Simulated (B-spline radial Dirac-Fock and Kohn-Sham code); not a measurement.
## Binding energies of Bh⁷⁺ at several levels of theory

System: the Bh⁷⁺ ion, [Rn] 5f14 (predicted ground configuration).

The density-functional columns are spherical, spin-unpolarised Dirac-Kohn-Sham results without Breit or QED terms: −ε is minus the orbital energy of the initial state and ΔSCF the difference of two total energies. The reference in the last column comes from relaxed Dirac-Fock hole states (ΔSCF) with Breit and QED corrections and a finite nucleus. All numbers are from a B-spline atomic structure program, in eV; a selection of levels is shown. For the 1s level of heavy atoms much of the gap between ΔSCF and the reference is the Breit and QED part, -1273.1 eV here; for other levels the error of the functional can be larger.

```csv
level,LDA −ε,LDA ΔSCF,PBE −ε,PBE ΔSCF,Dirac-Fock
K (1s),169215.4,170231.3,169334.7,170355.5,168934.4
L1 (2s),33699.1,33901.3,33720.9,33922.7,33876.4
L2 (2p1/2),32768.7,33042.0,32780.7,33054.0,32831.2
L3 (2p3/2),24387.2,24573.2,24390.3,24576.0,24548.6
M1 (3s),8968.2,9030.2,8974.0,9035.9,9105.8
M2 (3p1/2),8519.1,8587.5,8521.9,8590.2,8621.9
M3 (3p3/2),6514.2,6568.5,6514.7,6568.9,6626.3
M4 (3d3/2),5806.1,5872.1,5805.8,5871.8,5891.3
M5 (3d5/2),5443.8,5505.7,5443.4,5505.3,5534.4
N1 (4s),2549.5,2577.3,2551.9,2579.6,2635.1
N2 (4p1/2),2333.5,2361.8,2334.6,2362.8,2405.0
N3 (4p3/2),1772.9,1797.3,1773.5,1797.8,1843.0
N4 (4d3/2),1433.7,1458.8,1433.6,1458.6,1487.2
N5 (4d5/2),1338.9,1363.0,1338.7,1362.8,1392.0
N6 (4f5/2),892.1,918.1,891.4,917.5,923.0
N7 (4f7/2),864.7,890.3,864.1,889.7,896.3
O1 (5s),690.8,706.1,690.4,705.7,728.6
O2 (5p1/2),596.9,612.0,596.2,611.3,628.1
O3 (5p3/2),441.8,455.5,441.9,455.7,476.3
O4 (5d3/2),304.6,317.8,304.4,317.7,328.6
O5 (5d5/2),282.1,295.0,282.1,295.0,306.2
O6 (5f5/2),124.5,136.0,124.2,135.7,133.7
O7 (5f7/2),120.3,131.7,120.0,131.4,129.7
P1 (6s),182.8,192.7,182.3,192.2,196.3
P2 (6p1/2),151.1,160.5,150.5,159.9,159.4
P3 (6p3/2),120.9,129.2,120.5,128.7,127.7
```

Q: Order the estimates of the K (1s) level by their distance from the Dirac-Fock value, nearest first.
A. PBE ΔSCF
B. LDA −ε
C. PBE −ε
D. LDA ΔSCF

A: B (281.0 eV), C (400.3 eV), D (1296.9 eV), A (1421.1 eV).

An eigenvalue near the reference for a deep level is a cancellation of errors: it lacks relaxation, carries self-interaction and omits Breit and QED terms.

Values without a named source are computed, but for edge energies of neutral atoms, which are taken from tables.
